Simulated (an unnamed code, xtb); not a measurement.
**Relative energy of two isomers of C6H7NSe**

Structure a is `C[Se]c1cccnc1`, a singlet and structure b is `C=Cc1[se]ccc1N`, a singlet. Both are isolated molecules in the gas phase, relaxed with r2SCAN-D4/def2-SVP; the shapes shown needn't be the lowest conformers.

a (Å):

```tsv
atom	x (Å)	y (Å)	z (Å)
C	-3.2138	-1.8079	-0.7159
C	-1.4498	0.1996	0.5449
C	-1.0377	1.1890	1.4535
C	0.2307	1.7463	1.3117
C	1.0499	1.3000	0.2680
C	-0.5462	-0.1743	-0.4665
N	0.6692	0.3613	-0.6005
Se	-3.1889	-0.5448	0.7633
H	-3.1117	-1.2889	-1.6788
H	-2.4294	-2.5681	-0.5982
H	-4.1978	-2.2940	-0.6697
H	-1.7019	1.5169	2.2599
H	0.5807	2.5183	2.0029
H	2.0545	1.7189	0.1295
H	-0.8139	-0.9407	-1.2027
```

b (Å):

| atom | x (Å) | y (Å) | z (Å) |
| --- | --- | --- | --- |
| C | -2.5135 | 2.2972 | -1.0550 |
| C | -1.9490 | 1.1005 | -0.7890 |
| C | -0.7203 | 0.8384 | -0.0850 |
| C | 1.5708 | 0.8849 | 1.1348 |
| C | 1.0652 | -0.3694 | 0.9282 |
| C | -0.2034 | -0.4129 | 0.2579 |
| N | -0.8113 | -1.6208 | -0.0518 |
| Se | 0.4536 | 2.2108 | 0.4702 |
| H | -2.0587 | 3.2367 | -0.7223 |
| H | -3.4460 | 2.3673 | -1.6193 |
| H | -2.4642 | 0.2042 | -1.1630 |
| H | 2.5101 | 1.1399 | 1.6262 |
| H | 1.5864 | -1.2767 | 1.2481 |
| H | -0.5148 | -2.4026 | 0.5214 |
| H | -1.8198 | -1.5928 | -0.1510 |

Problem. Which of the two would you expect CCSD(T)/def2-SVP + ΔMP2/def2-TZVPP electronic energies to favour?

Solution. Structure a; the calculation gives E(b) − E(a) = +13.1 kcal/mol.

Level by level:

| level | geometry | E(b) − E(a) (kcal/mol) | departure from the last row (kcal/mol) | job, with rough time for the two |
| --- | --- | --- | --- | --- |
| r2SCAN-D4/def2-SVP | r2SCAN-D4/def2-SVP | +13.9 | +0.7 | optimisation, 2.7 min |
| HF/def2-SVP | r2SCAN-D4/def2-SVP | +21.2 | +8.1 | part of the CCSD(T) run |
| MP2/def2-SVP | r2SCAN-D4/def2-SVP | +15.7 | +2.5 | part of the CCSD(T) run |
| CCSD(T)/def2-SVP | r2SCAN-D4/def2-SVP | +15.5 | +2.4 | single point |
| CCSD(T)/def2-SVP + ΔMP2/def2-TZVPP | r2SCAN-D4/def2-SVP | +13.1 |  | single point, 3.5 min |

As drawn, b has 1 C=C, 1 C–C, 2 C∷Se, 1 C–N, 2 N–H in place of 2 C–Se, 1 C∷C, 2 C∷N, 2 C–H (∷ is an aromatic bond). Structure a has a 6-membered ring (with an aromatic ring), b a 5-membered ring (with an aromatic ring).

The levels shown agree on the order. The largest departure from CCSD(T)/def2-SVP + ΔMP2/def2-TZVPP is that of HF/def2-SVP, 8.1 kcal/mol. Levels run at GFN2-xTB geometries aren't shown. The last row adds to CCSD(T) the change of the MP2 difference between the two basis sets, here −2.4 kcal/mol.

With thermal terms from frequencies at re-optimised GFN2-xTB minima (ideal gas, soft modes damped towards free rotors, one conformer each, 298.15 K, 1 atm): on the last row, ΔE + ΔZPE = +12.7, ΔH = +12.9, ΔG = +12.8 kcal/mol.

The correlated steps freeze 16 core orbitals; the filled d shell of Se is correlated, in a basis made for valence electrons. Run with the unnamed code, xtb 6.7.1; the last row on 4 threads of Arm Neoverse V1 on a shared host.
